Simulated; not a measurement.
Reactions of `N[SiH](O)[GaH2]`.

Calculated with an electronic-structure code (gas phase, PBE0-D4/def2-TZVP geometries, no zero-point term in ΔE). CCSD(T)/CBS is the MP2 limit (def2-TZVPP, def2-QZVPP) plus CCSD(T) − MP2 in def2-TZVPP, frozen cores. This one scheme is used for every species. Functionals use def2-TZVPP. def2 core potentials past Kr. For Ga, Te outer-core shells are correlated without core-valence functions, which leaves a few kJ/mol of doubt a bond. Scalar relativity is left out up to krypton. One conformer a species, not always the lowest. Close contacts that the SMILES don't draw, and that count in the energies: Ga···S 2.70 Å in `N[SiH](S)[GaH2]`; Te···Ga 2.88 Å in `N[SiH]([GaH2])[TeH]`.

```json
{"reaction": "`N[SiH](O)[GaH2]` + CH₄ → `C[SiH](O)[GaH2]` + NH₃", "PBE-D4 (kcal/mol)": "16.1", "r2SCAN-D4 (kcal/mol)": "17.2", "ωB97X-V (kcal/mol)": "16.9", "B2PLYP (kcal/mol)": "17.7", "CCSD(T)/CBS(def2) (kcal/mol)": "16.7"}
{"reaction": "`N[SiH](O)[GaH2]` + `BF` → `N[SiH]([GaH2])BF` + H₂O", "PBE-D4 (kcal/mol)": "24.4", "r2SCAN-D4 (kcal/mol)": "28.1", "ωB97X-V (kcal/mol)": "29.8", "B2PLYP (kcal/mol)": "31.2", "CCSD(T)/CBS(def2) (kcal/mol)": "29.2"}
{"reaction": "`N[SiH](O)[GaH2]` + `CF` → `O[SiH]([GaH2])CF` + NH₃", "PBE-D4 (kcal/mol)": "16.2", "r2SCAN-D4 (kcal/mol)": "17.1", "ωB97X-V (kcal/mol)": "17.7", "B2PLYP (kcal/mol)": "19.1", "CCSD(T)/CBS(def2) (kcal/mol)": "18.3"}
{"reaction": "`N[SiH](O)[GaH2]` + H₂S → `N[SiH](S)[GaH2]` + H₂O", "PBE-D4 (kcal/mol)": "2.3", "r2SCAN-D4 (kcal/mol)": "4.4", "ωB97X-V (kcal/mol)": "8.4", "B2PLYP (kcal/mol)": "8.8", "CCSD(T)/CBS(def2) (kcal/mol)": "5.8"}
{"reaction": "`N[SiH](O)[GaH2]` + CH₄ → `C[SiH](N)[GaH2]` + H₂O", "PBE-D4 (kcal/mol)": "24.7", "r2SCAN-D4 (kcal/mol)": "26.8", "ωB97X-V (kcal/mol)": "26.7", "B2PLYP (kcal/mol)": "28.0", "CCSD(T)/CBS(def2) (kcal/mol)": "25.6"}
{"reaction": "`N[SiH](O)[GaH2]` + `C=N` → `C=N[SiH](O)[GaH2]` + NH₃", "PBE-D4 (kcal/mol)": "3.5", "r2SCAN-D4 (kcal/mol)": "3.6", "ωB97X-V (kcal/mol)": "4.4", "B2PLYP (kcal/mol)": "4.1", "CCSD(T)/CBS(def2) (kcal/mol)": "4.0"}
{"reaction": "`N[SiH](O)[GaH2]` + H₂Te → `N[SiH]([GaH2])[TeH]` + H₂O", "PBE-D4 (kcal/mol)": "-3.0", "r2SCAN-D4 (kcal/mol)": "-0.1", "ωB97X-V (kcal/mol)": "5.0", "B2PLYP (kcal/mol)": "4.6", "CCSD(T)/CBS(def2) (kcal/mol)": "-0.5"}
{"reaction": "`N[SiH](O)[GaH2]` + HCl → `N[SiH](O)Cl` + `[GaH3]`", "PBE-D4 (kcal/mol)": "-22.9", "r2SCAN-D4 (kcal/mol)": "-27.2", "ωB97X-V (kcal/mol)": "-27.0", "B2PLYP (kcal/mol)": "-26.9", "CCSD(T)/CBS(def2) (kcal/mol)": "-26.0"}
{"reaction": "`N[SiH](O)[GaH2]` + `N[SiH](O)Cl` → `N[Si@H](Cl)O[Si@@H](N)O` + `[GaH3]`", "PBE-D4 (kcal/mol)": "-25.6", "r2SCAN-D4 (kcal/mol)": "-31.4", "ωB97X-V (kcal/mol)": "-31.7", "B2PLYP (kcal/mol)": "-31.4", "CCSD(T)/CBS(def2) (kcal/mol)": "-31.4"}
{"reaction": "`N[SiH](O)[GaH2]` + `N[SiH2]N` → `N[SiH2]N[SiH](N)O` + `[GaH3]`", "PBE-D4 (kcal/mol)": "-17.5", "r2SCAN-D4 (kcal/mol)": "-21.1", "ωB97X-V (kcal/mol)": "-21.0", "B2PLYP (kcal/mol)": "-20.4", "CCSD(T)/CBS(def2) (kcal/mol)": "-20.6"}
```

Largest T1 diagnostic: 0.014, for `N[SiH]([GaH2])BF`.

Wall-clock times of runs on species here (2 to 15 atoms): PBE-D4/def2-TZVPP single point (22 runs), 0.2 to 4.9 s each on 2 to 4 threads, plus one NVIDIA H100 GPU for 2 of the runs; r2SCAN-D4/def2-TZVPP single point (22 runs), 0.45 to 9.5 s each on 2 to 4 threads, plus one NVIDIA H100 GPU for 2 of the runs; wB97X-V/def2-TZVPP single point (22 runs), 0.45 to 18 s each on 2 to 4 threads, plus one NVIDIA H100 GPU for 2 of the runs; CCSD(T)/def2-QZVPP single point (11 runs), 0.95 to 29 s each on 2 threads, plus one NVIDIA H100 GPU for one of the runs; MP2/def2-QZVPP single point (11 runs), 5.5 to 50 s each on 2 to 4 threads, plus one NVIDIA H100 GPU for 4 of the runs; PBE0-D4/def2-TZVP vibrational analysis (20 runs), 0.8 s to 4.6 min each on 2 to 4 threads, plus one NVIDIA H100 GPU for 2 of the runs. They ran on various AMD EPYC, Arm Neoverse and Intel Xeon processors (where recorded). Some hosts and some GPUs were shared with other jobs. The program was a development build.
